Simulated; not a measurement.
Species: Nb3+. Configuration: [Ar] 3d10 4p6 4d2 5s2 (not the ground configuration). Calculated with a radial shooting solver on a logarithmic mesh with Libxc functionals: Dirac Kohn-Sham, PBE, spin-unpolarised, spherical densities, point nucleus; open shells fill j = l - 1/2 first.

Spin-orbit splittings of the eigenvalues, e(l+1/2) - e(l-1/2), with zeta = 2 splitting/(2l+1) and mean radii in bohr:

| shell | occ. | splitting (eV) | zeta (eV) | <r> j=l-1/2 | <r> j=l+1/2 |
|---|---|---|---|---|---|
| 2p | 6 | 95.80 | 63.87 | 0.1346 | 0.1391 |
| 3p | 6 | 15.55 | 10.37 | 0.4380 | 0.4484 |
| 3d | 10 | 2.902 | 1.161 | 0.4296 | 0.4330 |
| 4p | 6 | 2.432 | 1.621 | 1.205 | 1.229 |
| 4d | 2 | 0.3057 | 0.1223 | 1.534 | 1.544 |

The run behind this took 0.11 s of wall time on one thread of Arm Neoverse V2. The host was shared, so the time is rough.
